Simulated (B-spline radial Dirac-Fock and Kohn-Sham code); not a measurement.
**Elastic scattering of 19.2 keV electrons by atomic lawrencium**

Calculated with a B-spline atomic structure program, using relativistic (Dirac) partial waves in the static field of the Dirac-Fock atom with Furness-McCarthy exchange, without polarisation or absorption potentials.

```tsv
θ (°)	dσ/dΩ (Å²/sr)	Sherman function
5	4.83	0.000
10	0.620	0.001
15	0.189	0.006
20	0.0781	0.011
25	0.0402	0.007
30	0.0240	-0.010
35	0.0156	-0.035
40	0.0108	-0.057
45	0.00788	-0.065
50	0.00591	-0.051
55	0.00453	-0.012
60	0.00352	0.049
65	0.00276	0.125
70	0.00219	0.206
75	0.00174	0.277
80	0.00140	0.325
85	0.00114	0.330
90	0.000953	0.278
95	0.000829	0.160
100	0.000760	-0.007
105	0.000738	-0.190
110	0.000758	-0.347
115	0.000813	-0.452
120	0.000896	-0.502
125	0.00100	-0.508
130	0.00112	-0.485
135	0.00125	-0.445
140	0.00138	-0.396
145	0.00151	-0.344
150	0.00163	-0.291
155	0.00174	-0.239
160	0.00183	-0.189
165	0.00191	-0.140
170	0.00197	-0.092
175	0.00200	-0.046
```

The total elastic cross section is 0.810 Å², the first transport cross section 0.0252 Å² and the second, weighted with (3/2) sin²θ, 0.0417 Å². The mean deflection is ⟨1 − cos θ⟩ = 0.0311, and 0.85 % of the collisions scatter beyond 90°.

On this grid of angles the cross section has a minimum near 105°.

Phase shifts modulo π (rad) for κ = −1 to −5: 1.249, -0.682, 1.244, 0.376, -0.254.
